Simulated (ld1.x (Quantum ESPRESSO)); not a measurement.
**Logarithmic derivatives: Lr, TM**

Lr, norm-conserving Troullier–Martins (Kleinman–Bylander form), made with ld1.x (Quantum ESPRESSO) 7.5 (LDA (PZ), fully relativistic). Core [Rn], reference 5f14 6d0 7s1.5 7p1.5. Waves: 7p (bound): rc 4.20 bohr; 6d (bound, empty): rc 2.00 bohr; 5f (bound): rc 1.15 bohr; 7s (bound): rc 2.65 bohr. Local part: the s channel. Core correction: Bessel-smoothed model core inside 0.70 bohr.

Open shells are filled in proportion to 2j + 1 (rel_dist='average').

The phase is arctan(r·u′/u) with u = r·R(r), unwrapped; energies in Ry, scanned from -3 to 5 Ry. A pole is an energy at which the radial function vanishes at the test radius. The pseudo phase is shifted by a multiple of π to meet the all-electron one at the reference energy, and phase errors are pseudo minus all-electron; the curves can meet again beyond the range given. Levels narrower than the energy grid can be missing from the lists of poles.

```json
{"channel": "s", "radius (bohr)": "4.52", "reference energy (Ry)": "-0.54", "poles, all-electron": "-0.30, 2.30", "poles, pseudo": "-0.30, 2.07, 4.76", "unbroken range about the reference energy with phases within 0.05 rad": "below 0.6", "phase error 1 Ry above the reference energy (rad)": "-0.024"}
{"channel": "p1/2", "radius (bohr)": "4.52", "reference energy (Ry)": "-0.24", "poles, all-electron": "0.22, 2.96", "poles, pseudo": "0.21, 2.63", "unbroken range about the reference energy with phases within 0.05 rad": "below 0.9", "phase error 1 Ry above the reference energy (rad)": "-0.025"}
{"channel": "p3/2", "radius (bohr)": "4.52", "reference energy (Ry)": "-0.15", "poles, all-electron": "-2.15, 0.61, 3.64", "poles, pseudo": "0.56, 2.67", "unbroken range about the reference energy with phases within 0.05 rad": "-2.1 to 0.9", "phase error 1 Ry above the reference energy (rad)": "-0.037"}
{"channel": "d3/2", "radius (bohr)": "4.52", "reference energy (Ry)": "-0.32", "poles, all-electron": "-0.22, 1.74", "poles, pseudo": "-0.22, 1.84", "unbroken range about the reference energy with phases within 0.05 rad": "below 0.5", "phase error 1 Ry above the reference energy (rad)": "+0.127"}
{"channel": "d5/2", "radius (bohr)": "4.52", "reference energy (Ry)": "-0.26", "poles, all-electron": "-0.13, 1.86", "poles, pseudo": "-0.13, 1.95", "unbroken range about the reference energy with phases within 0.05 rad": "below 0.6", "phase error 1 Ry above the reference energy (rad)": "+0.121"}
{"channel": "f5/2", "radius (bohr)": "4.52", "reference energy (Ry)": "-1.21", "poles, all-electron": "1.32, 3.80", "poles, pseudo": "1.55, 4.88", "unbroken range about the reference energy with phases within 0.05 rad": "below 0.3", "phase error 1 Ry above the reference energy (rad)": "+0.003"}
{"channel": "f7/2", "radius (bohr)": "4.52", "reference energy (Ry)": "-1.01", "poles, all-electron": "1.34, 3.85", "poles, pseudo": "1.57, 4.91", "unbroken range about the reference energy with phases within 0.05 rad": "below 0.3", "phase error 1 Ry above the reference energy (rad)": "+0.007"}
```

Phases in the d3/2 channel:

```tsv
E (Ry)	all-electron	pseudo
-3.00	1.440	1.440
-2.76	1.435	1.435
-2.52	1.428	1.428
-2.28	1.420	1.420
-2.04	1.411	1.411
-1.80	1.399	1.399
-1.56	1.385	1.385
-1.32	1.366	1.366
-1.08	1.338	1.339
-0.84	1.293	1.293
-0.60	1.183	1.184
-0.36	-0.449	-0.448
-0.12	-1.708	-1.707
0.12	-1.879	-1.875
0.36	-2.129	-2.111
0.60	-2.990	-2.882
0.84	-4.161	-4.094
1.08	-4.481	-4.452
1.32	-4.604	-4.584
1.56	-4.673	-4.656
1.80	-4.723	-4.705
2.04	-4.766	-4.744
2.28	-4.811	-4.781
2.52	-4.870	-4.823
2.76	-4.968	-4.877
3.00	-5.213	-4.967
3.24	-6.339	-5.172
3.48	-7.395	-5.976
3.72	-7.625	-7.242
3.96	-7.715	-7.563
4.20	-7.765	-7.677
4.44	-7.798	-7.736
4.68	-7.823	-7.773
4.92	-7.844	-7.800
```

Run time: the run behind this needed 3.5 s of wall time on one thread (processor not recorded).
